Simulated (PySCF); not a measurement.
Cartesian coordinates (Å):
```xyz
7

B      0.7418    -0.4755     0.0112
C      0.2986     0.8670     0.2366
B     -0.8670     0.1119    -0.1109
H      1.6022    -1.2828    -0.0312
H      0.6361     1.8481     0.5049
H     -0.3827    -1.1114    -0.3036
H     -2.0290     0.0427    -0.3070
```
Charge 0, multiplicity 1.

**Question.** Give the total energy, HOMO–LUMO gap, HOMO, LUMO and dipole moment at the level B3LYP-D3(BJ)/def2-TZVP in PySCF.

**Answer.** 
total energy: -2454.96 eV
HOMO–LUMO gap: 7.73 eV
HOMO: -8.04 eV
LUMO: -0.31 eV
dipole moment: 0.48 D
